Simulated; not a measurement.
The numbers below are computed, except where a source is named.
Polarisability of neutral astatine, [Hg] 6p5, at imaginary frequency. Level of theory: non-relativistic Kohn-Sham, LDA (Slater exchange, Perdew-Wang correlation), spin-polarised, spherical densities, point nucleus; open shells are filled with parallel spins first (spin-orbit coupling, left out, can overturn this in heavy ions); relativity is left out, which matters for an element this heavy (a radial shooting solver on a logarithmic mesh with Libxc functionals). Response by self-consistent Sternheimer equations with the Hartree and adiabatic LDA kernel.

w (hartree),alpha1(iw) (bohr^3)
0.00266,41.66
0.0143,41.59
0.0360,41.22
0.0697,40.09
0.118,37.53
0.186,33.03
0.280,26.74
0.413,19.70
0.605,13.23
0.892,8.218
1.35,4.795
2.12,2.621
3.59,1.259
6.94,0.4623
17.5,0.1078

Static values: alpha1 = 41.66 bohr^3 (6.173 angstrom^3; uncoupled 69.79). C6 = 524.5, triple-dipole C9 = 15510 atomic units. One-pole (London) frequency 4 C6 / (3 alpha1^2) = 0.403 hartree, against 0.246 for minus the highest occupied eigenvalue. The dipole shielding factor is 1.000, as the force sum rule N/Z = 1.000 demands. Recommended static value: 42 bohr^3 (Schwerdtfeger and Nagle, 2023 table).

Run time: the calculation behind this needed 9.2 s (wall time) on one thread (processor not recorded).
